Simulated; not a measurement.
Ru(fmdH)3 (C3H9N6Ru). The state is a doublet with charge 0. Geometry PBE0-D4/def2-SVP, basis def2-TZVP.

```xyz
19

Ru   -0.001   -0.001    0.000
N    -0.436    1.526   -1.332
C    -0.779    0.692   -2.291
N    -0.659   -0.554   -1.885
H    -0.656    2.511   -1.395
H    -1.121    0.996   -3.297
H    -0.684   -1.322   -2.543
N     0.244    0.941    1.829
C    -1.051    1.018    2.047
N    -1.721    0.488    1.046
H     0.909    1.110    2.572
H    -1.513    1.465    2.947
H    -2.716    0.639    0.946
N     1.897   -0.645   -0.527
C     1.831   -1.709    0.244
N     0.674   -1.757    0.869
H     2.620   -0.553   -1.229
H     2.636   -2.459    0.351
H     0.527   -2.385    1.647
```

```json
{"run": "A", "HOMO (eV)": "-4.83", "LUMO (eV)": "-1.77"}
{"run": "B", "HOMO (eV)": "-6.68", "LUMO (eV)": "0.09"}
{"run": "C", "HOMO (eV)": "-3.72", "LUMO (eV)": "-2.73"}
{"run": "D", "HOMO (eV)": "-5.23", "LUMO (eV)": "-1.38"}
{"run": "E", "HOMO (eV)": "-3.88", "LUMO (eV)": "-2.43"}
```

In the def2 sets Ru takes a core potential; there is no spin–orbit coupling. HSE06 is defined as in plane-wave codes, on full-range PBE exchange.

HOMO and LUMO are taken over both spins.

Question: The runs used BHLYP, HSE06, PBE, PBE0, r2SCAN. Estimate which is which.

Answer: A HSE06 (range-separated); B BHLYP (50 % exact exchange); C PBE (0 % exact exchange); D PBE0 (25 % exact exchange); E r2SCAN (0 % exact exchange). Exact exchange lowers occupied and raises empty levels; among semilocal functionals meta-GGAs tend to open the gap a little, and such runs are hard to tell apart. The gap grows from 0.99 eV (PBE) to 6.77 eV (BHLYP).

Time and hardware: 5 timed runs behind this (inputs of 19 atoms) needed 15 s to 2.4 min of wall time each (median 34 s), on 4 threads of Arm Neoverse V1. Of these: PBE0-D4/def2-TZVP single point, 45 s. Launch command: `dft run in.yaml --threads 4 --pin off --events-out ev --progress --plain --max-ram 6963MiB`. The hosts were shared, and the program was a development build.
